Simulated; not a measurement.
Born–Oppenheimer molecular dynamics of Cl$_{2}$H$_{7}$NOSi (12 atoms, charge 0, multiplicity 1). It starts from a rough guess of a transition structure, not a stationary point.

These are results of UKS BHLYP/STO-3G, not measurements.

| Item | Value |
| --- | --- |
| ensemble | NVE (velocity Verlet) |
| time step | 0.5 fs |
| steps asked | 150 |
| starting velocities drawn for | 1000 K |
| seed | 290660 |

Frames 2.5 fs apart, positions in Å, forces in eV/Å.

Velocities at 35 fs (Å/ps):

```
Si -10.48 6.98 3.17
H -29.32 -13.41 -39.56
Cl 5.42 1.59 1.29
Cl 1.61 -1.01 2.25
H 42.64 3.98 -15.99
H -29.15 -26.60 -20.01
N -0.44 -7.43 -3.90
H 8.77 49.83 -25.70
O 1.01 -6.98 -4.03
H 13.17 -6.25 -12.08
H -25.88 -24.97 -11.04
H 54.71 16.64 29.45
```

```xyz
12
Properties=species:S:1:pos:R:3:forces:R:3 time_fs=35 energy_less_start_eV=0.041 T=970
Si -1.299 -0.394 -0.065 0.22 -2.86 -9.23
H -1.096 0.143 1.035 0.17 2.22 8.00
Cl -0.283 -1.397 -1.875 0.30 0.17 -0.32
Cl -2.657 0.965 -1.005 -0.80 -0.79 0.37
H -1.600 -1.813 0.053 -1.27 0.78 1.43
H 1.049 0.596 0.148 -4.18 0.11 -2.01
N 0.038 0.900 -0.511 5.13 -1.78 1.21
H 1.449 -1.168 1.498 0.95 2.06 -1.39
O 1.678 -0.307 0.945 3.03 -0.60 1.18
H 0.305 0.863 -1.517 -0.19 0.22 0.09
H -0.252 1.835 -0.261 -0.47 1.63 0.23
H 2.726 -0.159 0.951 -2.88 -1.16 0.43
12
Properties=species:S:1:pos:R:3:forces:R:3 time_fs=37.5 energy_less_start_eV=-0.883 T=1670
Si -1.325 -0.379 -0.067 1.58 -0.79 -4.15
H -1.164 0.177 1.171 -0.33 0.29 2.53
Cl -0.270 -1.393 -1.872 0.19 0.13 -0.51
Cl -2.654 0.962 -0.999 -1.18 -0.43 0.06
H -1.535 -1.786 0.058 -1.56 0.05 1.50
H 0.876 0.537 0.051 0.32 0.05 0.59
N 0.046 0.878 -0.520 0.38 0.48 -0.87
H 1.481 -1.055 1.440 -0.95 -4.99 3.43
O 1.689 -0.321 0.934 5.12 6.19 -3.30
H 0.327 0.852 -1.534 -0.50 -0.05 0.68
H -0.325 1.820 -0.280 0.68 0.10 0.12
H 2.744 -0.155 1.033 -3.76 -1.04 -0.09
12
Properties=species:S:1:pos:R:3:forces:R:3 time_fs=40 energy_less_start_eV=-0.291 T=1226
Si -1.347 -0.367 -0.078 2.12 0.70 1.75
H -1.245 0.240 1.474 -0.24 -1.40 -3.51
Cl -0.255 -1.389 -1.870 -0.19 0.02 -0.20
Cl -2.653 0.958 -0.993 -1.62 -0.01 -0.32
H -1.561 -1.754 0.150 -1.36 -0.23 0.92
H 0.744 0.463 0.009 5.27 -1.28 3.74
N 0.054 0.859 -0.533 -5.58 3.68 -1.84
H 1.482 -1.135 1.514 0.30 1.75 -1.41
O 1.714 -0.319 0.915 -6.27 -2.78 0.31
H 0.324 0.838 -1.520 -0.07 -0.30 -0.63
H -0.359 1.815 -0.291 1.59 -1.15 0.06
H 2.599 -0.203 1.118 6.04 1.00 1.15
12
Properties=species:S:1:pos:R:3:forces:R:3 time_fs=42.5 energy_less_start_eV=-0.183 T=1137
Si -1.365 -0.354 -0.086 2.15 -0.14 3.27
H -1.339 0.227 1.591 0.22 -1.13 -4.40
Cl -0.242 -1.384 -1.868 -0.58 -0.34 0.18
Cl -2.654 0.954 -0.988 -2.14 0.39 -0.69
H -1.666 -1.730 0.294 -0.74 0.44 -0.21
H 0.855 0.350 0.132 -0.96 2.23 -1.66
N 0.044 0.851 -0.550 1.53 -2.65 3.35
H 1.488 -1.154 1.533 -0.12 2.57 -2.37
O 1.724 -0.323 0.897 1.58 -3.57 3.74
H 0.314 0.807 -1.537 -0.03 -0.19 -0.56
H -0.310 1.763 -0.295 0.37 1.67 0.51
H 2.686 -0.207 1.247 -1.27 0.72 -1.17
12
Properties=species:S:1:pos:R:3:forces:R:3 time_fs=45 energy_less_start_eV=-0.306 T=1237
Si -1.379 -0.341 -0.088 1.60 -1.46 3.28
H -1.420 0.150 1.452 0.74 -0.07 -3.09
Cl -0.229 -1.381 -1.866 -0.79 -0.64 0.44
Cl -2.659 0.951 -0.984 -2.46 0.74 -1.00
H -1.815 -1.683 0.425 -0.07 0.74 -1.49
H 0.935 0.351 0.180 -2.13 1.99 -2.57
N 0.039 0.835 -0.555 2.89 -1.80 3.15
H 1.480 -1.054 1.439 -2.02 -3.35 2.14
O 1.738 -0.339 0.891 6.54 3.10 0.42
H 0.300 0.766 -1.579 -0.40 0.05 1.12
H -0.231 1.789 -0.275 0.32 0.70 -0.08
H 2.744 -0.169 1.319 -4.23 -0.01 -2.33
12
Properties=species:S:1:pos:R:3:forces:R:3 time_fs=47.5 energy_less_start_eV=-0.902 T=1680
Si -1.389 -0.331 -0.084 0.86 -4.14 -2.93
H -1.457 0.078 1.158 1.03 2.80 4.18
Cl -0.217 -1.378 -1.864 -0.95 -0.62 0.71
Cl -2.669 0.949 -0.981 -2.35 0.98 -1.23
H -1.971 -1.595 0.470 0.25 0.08 -2.07
H 0.899 0.463 0.085 -0.50 -0.07 -1.02
N 0.045 0.812 -0.547 1.33 2.78 2.74
H 1.377 -1.091 1.427 0.52 0.34 -0.05
O 1.772 -0.347 0.887 -3.81 -0.88 -1.84
H 0.267 0.726 -1.566 -0.04 0.00 0.49
H -0.133 1.850 -0.260 0.27 -1.98 -0.87
H 2.597 -0.126 1.276 3.39 0.71 1.89
12
Properties=species:S:1:pos:R:3:forces:R:3 time_fs=50 energy_less_start_eV=-0.485 T=1368
Si -1.397 -0.330 -0.085 0.75 -3.78 -4.29
H -1.435 0.163 1.095 0.92 2.67 5.55
Cl -0.208 -1.376 -1.860 -1.14 -0.52 0.98
Cl -2.682 0.948 -0.981 -2.04 1.11 -1.37
H -2.112 -1.503 0.397 0.26 -0.57 -1.41
H 0.863 0.564 -0.052 4.79 -2.82 2.92
N 0.055 0.800 -0.528 -3.18 3.89 -1.20
H 1.296 -1.129 1.430 2.61 2.71 -1.07
O 1.796 -0.357 0.876 -3.36 -2.08 -0.59
H 0.230 0.686 -1.528 0.20 -0.08 -0.86
H -0.025 1.815 -0.290 -0.80 -0.11 -0.33
H 2.602 -0.044 1.328 0.98 -0.43 1.67
12
Properties=species:S:1:pos:R:3:forces:R:3 time_fs=52.5 energy_less_start_eV=-0.774 T=1594
Si -1.403 -0.336 -0.094 1.33 1.35 2.71
H -1.362 0.383 1.318 0.20 -1.97 -2.03
Cl -0.200 -1.375 -1.854 -1.20 -0.65 1.03
Cl -2.699 0.950 -0.982 -1.76 1.19 -1.33
H -2.239 -1.444 0.242 0.25 -0.86 -0.35
H 1.026 0.525 -0.063 -1.56 -1.14 0.32
N 0.057 0.802 -0.512 3.21 -1.02 -0.67
H 1.346 -1.038 1.387 -0.67 -1.53 1.95
O 1.807 -0.373 0.863 5.58 4.08 0.29
H 0.204 0.644 -1.530 0.06 0.23 -0.07
H 0.040 1.784 -0.338 -1.09 2.63 0.50
H 2.677 0.015 1.470 -4.36 -2.32 -2.32
12
Properties=species:S:1:pos:R:3:forces:R:3 time_fs=55 energy_less_start_eV=-0.292 T=1218
Si -1.407 -0.340 -0.098 1.31 2.40 3.39
H -1.276 0.504 1.454 -0.50 -3.18 -3.29
Cl -0.194 -1.376 -1.847 -1.13 -0.77 0.96
Cl -2.718 0.954 -0.987 -1.42 1.24 -1.13
H -2.348 -1.431 0.064 0.74 -0.43 0.29
H 1.130 0.415 -0.039 -3.83 0.57 -0.36
N 0.070 0.803 -0.499 4.46 0.93 -0.59
H 1.371 -1.009 1.437 -1.07 -0.82 0.29
O 1.836 -0.377 0.851 1.93 0.57 0.17
H 0.182 0.615 -1.536 0.17 0.58 0.71
H 0.043 1.866 -0.363 -0.55 -1.38 0.17
H 2.533 -0.045 1.497 -0.12 0.28 -0.61
12
Properties=species:S:1:pos:R:3:forces:R:3 time_fs=57.5 energy_less_start_eV=-0.368 T=1283
Si -1.408 -0.339 -0.096 0.55 1.53 2.15
H -1.219 0.440 1.399 -0.87 -3.04 -2.74
Cl -0.190 -1.377 -1.838 -0.97 -0.66 0.94
Cl -2.741 0.959 -0.992 -0.91 1.22 -0.80
H -2.412 -1.444 -0.098 1.36 0.25 0.81
H 1.024 0.336 -0.033 -1.51 1.39 0.03
N 0.102 0.806 -0.489 1.12 1.51 -0.60
H 1.340 -1.029 1.500 0.79 1.46 -2.91
O 1.870 -0.380 0.837 -4.41 -4.95 -0.59
H 0.172 0.619 -1.509 0.55 0.35 -0.14
H 0.015 1.886 -0.375 0.21 -2.22 0.39
H 2.403 -0.075 1.527 4.10 3.15 3.47
12
Properties=species:S:1:pos:R:3:forces:R:3 time_fs=60 energy_less_start_eV=-0.934 T=1715
Si -1.408 -0.335 -0.089 -0.48 -0.93 -3.22
H -1.211 0.203 1.196 -0.38 -0.90 1.53
Cl -0.188 -1.380 -1.827 -0.79 -0.45 0.97
Cl -2.764 0.967 -1.000 -0.35 1.08 -0.34
H -2.398 -1.443 -0.211 1.24 0.34 1.20
H 0.850 0.323 -0.013 4.11 -0.68 2.25
N 0.136 0.816 -0.483 -4.57 0.17 -3.04
H 1.341 -0.983 1.419 -0.48 -0.77 -0.21
O 1.893 -0.396 0.824 2.60 1.45 4.30
H 0.193 0.642 -1.489 0.83 -0.09 -0.64
H -0.004 1.799 -0.361 0.25 1.91 1.14
H 2.456 0.037 1.683 -1.97 -1.15 -3.95
12
Properties=species:S:1:pos:R:3:forces:R:3 time_fs=62.5 energy_less_start_eV=-0.888 T=1685
Si -1.409 -0.333 -0.090 -0.68 -1.77 -10.36
H -1.217 -0.083 1.113 1.02 1.06 7.65
Cl -0.186 -1.384 -1.815 -0.57 -0.37 0.85
Cl -2.788 0.977 -1.008 0.03 0.82 0.19
H -2.315 -1.428 -0.256 0.07 -0.49 1.02
H 0.868 0.298 0.109 1.71 1.08 -0.40
N 0.155 0.826 -0.487 -2.43 -1.38 0.18
H 1.312 -0.979 1.321 -0.94 -1.65 1.38
O 1.923 -0.409 0.825 2.59 2.82 1.85
H 0.263 0.663 -1.500 0.74 0.07 -0.01
H -0.009 1.802 -0.285 0.28 1.48 0.55
H 2.421 0.101 1.645 -1.82 -1.67 -2.90
```

Of the whole run (75 fs, mean temperature of the second half 1490 K): The conserved energy stayed within 2.5 meV per atom of its start (net change -0.72 meV per atom), so the integration is sound. The kinetic energy rose, since the run started high on the potential surface and went downhill. It ends in pieces (Cl2H5NSi + H2O), so much of that is their flight and rotation, not heat. A run of 0.075 ps of so small a system gives no equilibrium averages. The orbitals were unrestricted but ended closed-shell. Limits of this set-up: minimal basis.

Time of the run: 9.9 min on 1 thread of Arm Neoverse V2 (shared host), peak memory 0.17 GiB.
